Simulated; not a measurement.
Rg I, 111 electrons, occupied as [Rn] 5f14 7s(up 0.5, down 0.5) 6d(up 5, down 5) (fractional occupations, a model configuration).

All-electron calculation, scalar-relativistic Kohn-Sham, LDA (Slater exchange, Perdew-Wang correlation), spin-polarised, spherical densities, point nucleus. Program: a radial shooting solver on a logarithmic mesh with Libxc functionals.

Energy parts (Ry):
total: -91803.4829
kinetic: 122691.5733
electron-nucleus: -245951.7127
Hartree: 32758.9871
exchange-correlation: -1302.3306

Orbitals (lengths in bohr, moments of r in powers of bohr; <r^-3> diverges for s and p1/2; r(90%) holds 90 % of the orbital's charge):
1s: occ. 2; eigenvalue (Ry) -13877.21; r(90%) 0.0189
2s: occ. 2; eigenvalue (Ry) -2812.981; r(90%) 0.0660
2p: occ. 6; eigenvalue (Ry) -2110.825; <r^-3> 111400; r(90%) 0.0693
3s: occ. 2; eigenvalue (Ry) -750.9549; r(90%) 0.161
3p: occ. 6; eigenvalue (Ry) -563.8447; <r^-3> 29210; r(90%) 0.178
3d: occ. 10; eigenvalue (Ry) -451.3839; <r^-3> 2590; r(90%) 0.169
4s: occ. 2; eigenvalue (Ry) -212.8188; r(90%) 0.332
4p: occ. 6; eigenvalue (Ry) -152.4327; <r^-3> 8444; r(90%) 0.376
4d: occ. 10; eigenvalue (Ry) -109.6620; <r^-3> 704.9; r(90%) 0.397
4f: occ. 14; eigenvalue (Ry) -69.60746; <r^-3> 165.4; r(90%) 0.390
5s: occ. 2; eigenvalue (Ry) -54.35969; r(90%) 0.646
5p: occ. 6; eigenvalue (Ry) -34.31796; <r^-3> 2404; r(90%) 0.755
5d: occ. 10; eigenvalue (Ry) -18.81910; <r^-3> 176.1; r(90%) 0.869
5f: occ. 14; eigenvalue (Ry) -4.64378; <r^-3> 29.31; r(90%) 1.10
6s: occ. 2; eigenvalue (Ry) -9.40155; r(90%) 1.33
6p: occ. 6; eigenvalue (Ry) -4.14489; <r^-3> 462.6; r(90%) 1.71
6d: occ. 10; eigenvalue (Ry) -0.48386; <r^-3> 16.86; r(90%) 2.89
7s: occ. 1; eigenvalue (Ry) -0.64490; r(90%) 3.77

The highest occupied level is 6d at -6.583 eV. The density falls to 0.001 e/bohr^3 at r = 4.35 bohr. Summed over all electrons, <r^2> = 78.15 bohr^2, which gives a Langevin (diamagnetic) susceptibility term of -61.9 x 10^-6 cm^3/mol.

Timing: the run behind this took 0.86 s of wall time on one thread (processor not recorded).
